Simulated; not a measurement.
Reactions of `B[Si](Cl)(Cl)Cl`.

Gas-phase electronic energies from the program, PBE0-D4/def2-TZVP geometries. CCSD(T)/CBS adds triple-zeta CCSD(T) − MP2 to the extrapolated MP2 energy (def2 sets, frozen cores). This one scheme is used for every species. DFT in def2-TZVPP. Open shells (•) are unrestricted, without spin–orbit coupling. For Br, Ge outer-core shells are correlated without core-valence functions, which leaves a few kJ/mol of doubt a bond. Scalar relativity is left out up to krypton. Each species was taken in one conformer, which may not be the lowest.

| reaction | CCSD(T)/CBS(def2) (kJ/mol) |
| --- | --- |
| `B[Si](Cl)(Cl)Cl` + `[CH3][GeH]([NH2])[F]` → `B[NH][GeH]([CH3])[F]` + trichlorosilane | -157 |
| `B[Si](Cl)(Cl)Cl` → `[BH2]`• + `Cl[Si](Cl)Cl`• | ? |
| `B[Si](Cl)(Cl)Cl` + `C=C[O][AlH2]` → `C=CO[Si](Cl)(Cl)Cl` + `[BH2][AlH2]` | 55 |
| `B[Si](Cl)(Cl)Cl` + `O=CB(F)F` → `FB(F)[Si](Cl)(Cl)Cl` + `BC=O` | ? |
| `B[Si](Cl)(Cl)Cl` + `N=C=O` → `O=C=N[Si](Cl)(Cl)Cl` + BH₃ | ? |
| `B[Si](Cl)(Cl)Cl` + `F[C@H]1O[Si@H]1[SiH3]` → `FB[Si](Cl)(Cl)Cl` + `[SiH3][SiH]1CO1` | -199 |
| `B[Si](Cl)(Cl)Cl` + `N=CCl` → `B/N=C\Cl` + trichlorosilane | -134 |
| `B[Si](Cl)(Cl)Cl` + `CBN(C)C` → `C[Si](Cl)(Cl)Cl` + `BN(C)BC` | -206 |
| `B[Si](Cl)(Cl)Cl` + HBr → `Cl[Si](Cl)(Cl)Br` + BH₃ | -96 |
| `B[Si](Cl)(Cl)Cl` + `[CH3][GeH2][GeH3]` → `[BH2][GeH2][CH3]` + `Cl[Si](Cl)(Cl)[GeH3]` | 11 |

Problem. Fill in the missing values. (Estimate.)

Solution. The program gave: `B[Si](Cl)(Cl)Cl` → `[BH2]`• + `Cl[Si](Cl)Cl`•: +385.2 kJ/mol; `B[Si](Cl)(Cl)Cl` + `O=CB(F)F` → `FB(F)[Si](Cl)(Cl)Cl` + `BC=O`: +0.6 kJ/mol; `B[Si](Cl)(Cl)Cl` + `N=C=O` → `O=C=N[Si](Cl)(Cl)Cl` + BH₃: -102.6 kJ/mol.

Largest T1 diagnostic: 0.021, for `BC=O`.

Wall times of runs on species here (2 to 15 atoms): PBE0-D4/def2-TZVPP single point (28 runs), 0.45 to 9.5 s each on 2 to 4 threads, plus one NVIDIA H100 GPU for one of the runs; PBE0-D4/def2-TZVP vibrational analysis (25 runs), 1.7 s to 4.8 min each on 2 to 4 threads, plus one NVIDIA H100 GPU for one of the runs. They ran on various AMD EPYC, Arm Neoverse and Intel Xeon processors (where recorded). Some hosts and some GPUs were shared with other jobs. The program was a development build.
